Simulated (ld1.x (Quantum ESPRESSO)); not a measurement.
## Before and after: TM semilocal potential for plutonium (Pu)

Pu (Z = 94), norm-conserving Troullier–Martins (semilocal form), made with ld1.x (Quantum ESPRESSO) 7.5 (LDA (PZ), scalar-relativistic). Core [Xe] 4f14 5d10, reference 5f6 6s2 6p6 6d0 7s2 7p0. Waves: 6s (bound): rc 1.40 bohr; 6d (bound, empty): rc 4.15 bohr; 5f (bound): rc 1.00 bohr; 6p (bound): rc 2.05 bohr. Local part: the p channel. Core correction: none.

Occupied shells without a wave of their own: 7s. They enter only through the test configuration that unscreens the potential.

Change: wave 5f (bound): rc 1.00 bohr becomes 5f (bound): rc 0.94 bohr.

Cutoffs: the cutoffs (Ry, on a coarse ladder) from which the occupation-weighted sum of valence levels, in a spherical-Bessel basis at the reference potential, stays within 10 and 1 mRy of its value at 400 Ry; they do not see the model core or the augmentation charge, which bear on the density cutoff. Errors are all-electron minus pseudo energies relative to the spin-unpolarised reference configuration.

Task: Predict the effect on cutoff, ghosts and configuration errors.

Result: The potential gets harder (180 Ry and 230 Ry → 230 Ry and 260 Ry); the errors of the 8 common tests hardly move; neither file shows a bound ghost at the reference potential, the only one tested. A smaller radius makes the pseudo-wave follow the all-electron one further in, where it bends more sharply, so more plane waves are needed. A semilocal file is local in each channel, so a ghost entry of none says nothing of the separable form that plane-wave codes build from it.

```tsv
quantity	base	changed
cutoff, loose	180 Ry	230 Ry
cutoff, tight	230 Ry	260 Ry
loose cutoff by channel (10 mRy a level)	s 50 Ry, f 140 Ry, p 21 Ry	s 50 Ry, f 180 Ry, p 21 Ry
bound ghosts	none	none
largest miss of a reference level, eV	0.06	0.06
tests counted (converged, no solver errors)	8 of 9	8 of 9
error for 5f6 6s2 6p6 6d0 7s1 7p0, meV [ΔE 6.58 eV]	-80	-80
error for 5f6 6s2 6p6 6d0 7s0 7p0, meV [ΔE 18.56 eV]	-208	-208
error for 5f5 6s2 6p6 6d0 7s0 7p0, meV [ΔE 40.46 eV]	-266	-262
error for 5f6 6s2 6p6 6d0 7s1.5 7p0, meV [ΔE 2.64 eV]	-35	-35
error for 5f5 6s2 6p6 6d0 7s2 7p0, meV [ΔE 7.33 eV]	+56	+59
error for 5f5 6s2 6p6 6d1 7s1 7p0, meV [ΔE 8.96 eV]	-106	-103
error for 5f6 6s2 6p6 6d0 7s2 7p0 (spin-polarised), meV [ΔE -4.05 eV]	+4538	+4523
error for 5f6 6s2 6p6 6d0 7s1 7p0 (spin-polarised), meV [ΔE 2.06 eV]	+4619	+4603
s: phases at 4.48 bohr within 0.05 rad from the reference energy up to (Ry; the scan ends near 5)	n/a	n/a
p: phases at 4.48 bohr within 0.05 rad from the reference energy up to (Ry; the scan ends near 5)	1.9	1.9
d: phases at 4.48 bohr within 0.05 rad from the reference energy up to (Ry; the scan ends near 5)	0.8	0.8
f: phases at 4.48 bohr within 0.05 rad from the reference energy up to (Ry; the scan ends near 5)	to the end of the scan	n/a
```

Base: Tests not counted: 5f6 6s2 6p6 6d0 7s1 7p1 (pseudo-atom not self-consistent, printed error -1246 eV). The 7s level has no wave, so the channel is fitted at the deeper level alone: the likely source of the large errors. Changed file: Tests not counted: 5f6 6s2 6p6 6d0 7s1 7p1 (solver errors, printed error -1238 eV). The 7s level has no wave, so the channel is fitted at the deeper level alone: the likely source of the large errors.

The phases are scanned on a grid, which can step over a narrow ghost, so a range of agreement may be shorter than given.

Run times: two timed runs behind this needed 11 s of wall time each, on one thread (processor not recorded).
